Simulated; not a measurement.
Consider the redistribution: `N[BH][SnH3]` + `BN=C=O` → `O=C=[N][SnH3]` + `BBN`.

Program: an electronic-structure code. Geometries: PBE0-D4/def2-TZVP. ΔE: electronic, gas phase. CCSD(T)/CBS is the MP2 limit (def2-TZVPP, def2-QZVPP) plus CCSD(T) − MP2 in def2-TZVPP, frozen cores. Elements past krypton have def2 core potentials. For Sn outer-core shells are correlated without core-valence functions, which leaves a few kJ/mol of doubt a bond. Each species was taken in one conformer, which may not be the lowest.

```tsv
species	CCSD(T)/CBS(def2) energy (Eh)
`N[BH][SnH3]`	-297.14394
`BN=C=O`	-193.93341
`O=C=[N][SnH3]`	-383.74858
`BBN`	-107.29684
```

Q: Work out ΔE.

A: ΔE = (-383.74858) + (-107.29684) − (-297.14394) − (-193.93341) = 0.03193 Eh = +83.8 kJ/mol.

Largest T1 diagnostic among the species: 0.017.

From PBE to PBE0 (25 % exact exchange), in def2-TZVPP and without D4, ΔE moves by −4.6 kJ/mol. At CCSD(T), def2-SVP lies +15.7 kJ/mol from the extrapolated value and def2-TZVPP +0.4 kJ/mol.

Wall times of runs on species here: PBE0-D4/def2-TZVP vibrational analysis (4 runs), 49 s to 1.8 min each. They ran on 2 to 4 threads of various AMD EPYC and Arm Neoverse processors. Shared hosts; development build.
